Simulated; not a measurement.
Reactions of `FBC(F)Cl`.

Computed with an electronic-structure code on PBE0-D4/def2-TZVP structures; ΔE is electronic, products minus reactants. CCSD(T)/CBS is the MP2 limit (def2-TZVPP, def2-QZVPP) plus CCSD(T) − MP2 in def2-TZVPP, frozen cores. This one scheme is used for every species, atoms too. DFT in def2-TZVPP. No spin–orbit coupling; open shells (•) take unrestricted orbitals. Spin–orbit coupling would lower the free atoms: a little for B, C, Cl, F. Each species was taken in one conformer, which may not be the lowest. Close contacts that the SMILES don't draw, and that count in the energies: Cl···B 2.39 Å in `CBC(F)Cl`.

```csv
reaction,CCSD/CBS(def2) (kJ/mol),r2SCAN-D4 (kJ/mol),PBE-D4 (kJ/mol),PBE0-D4 (kJ/mol),CCSD(T)/CBS(def2) (kJ/mol)
`FBC(F)Cl` + `[SiH3]C[SiH2]Cl` → `FB[SiH2]Cl` + `FC(Cl)C[SiH3]`,66,70,64,66,67
`FBC(F)Cl` + `B[SiH2]O` → `B[SiH2]OBF` + `FCCl`,-160,-153,-145,-152,-157
`FBC(F)Cl` + CH₄ → `CBC(F)Cl` + H–F,128,132,125,125,125
`FBC(F)Cl` + `CC(N)F` → `CC(N)BF` + `FC(F)Cl`,18,20,20,17,18
`FBC(F)Cl` + HCl → `FC(Cl)Cl` + `BF`,69,69,66,69,67
`FBC(F)Cl` + `C#CB(C)F` → `CBC(F)Cl` + `C#CB(F)F`,-13,-16,-14,-14,-14
`FBC(F)Cl` + CH₄ → `CC(F)BF` + HCl,-24,-10,-7,-15,-20
`FBC(F)Cl` → B• + C• + Cl• + 2 F• + 2 H•,2589,2676,2747,2669,2639
`FBC(F)Cl` + H₂O → `OBC(F)Cl` + H–F,-10,-6,-9,-10,-11
`FBC(F)Cl` + H₂ → `FBCF` + HCl,-83,-67,-63,-73,-76
```

Largest T1 diagnostic: 0.014, for `C#CB(F)F`.

Wall-clock times of runs on species here (2 to 11 atoms): CCSD(T)/def2-QZVPP single point (7 runs), 0.15 to 20 s each; PBE0-D4/def2-TZVP vibrational analysis (19 runs), 0.15 s to 3.5 min each. They ran on 2 to 4 threads of Arm Neoverse V1 or Arm Neoverse V2 (where recorded). Some hosts were shared, so the times are rough. The program was a development build.
